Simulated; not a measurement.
Ga(NCMe)H3 (C₂H₆GaN) was relaxed with r2SCAN-D4 (def2-SVP) in these states: charge +1 doublet, neutral singlet. The geometries follow in no particular order.

A:

```xyz
10

Ga   -0.826    1.927    1.016
N    -0.061    0.330    0.108
C     0.411   -0.578   -0.437
C     0.998   -1.701   -1.112
H     1.871   -1.361   -1.693
H     0.260   -2.152   -1.794
H     1.324   -2.450   -0.372
H    -2.229    1.291    2.014
H    -1.783    2.568   -0.016
H     0.035    2.127    2.285
```

B:

```xyz
10

Ga    0.124    2.216   -1.105
N     0.024    0.318   -0.159
C    -0.037   -0.716    0.356
C    -0.113   -2.009    1.002
H     0.808   -2.198    1.572
H    -0.236   -2.799    0.246
H    -0.972   -2.034    1.689
H    -1.304    2.201   -1.763
H     1.369    1.934   -2.025
H     0.338    3.088    0.186
```

Question: Judge from the bond lengths which geometry belongs to which state (an estimate).

Answer: A is the charge +1 doublet (Ga1–H8 1.835 Å, Ga1–N2 1.990 Å, Ga1–H9 1.546 Å); B is the neutral singlet (Ga1–H8 1.573 Å, Ga1–N2 2.123 Å, Ga1–H9 1.573 Å).

Timing: of two timed runs behind this (r2SCAN-D4/def2-SVP relaxation; inputs of 10 atoms), the shorter took 6 s of wall time and the longer 19 s, on 4 threads of AMD EPYC 7B13. The hosts were shared with other jobs. The program was a development build.
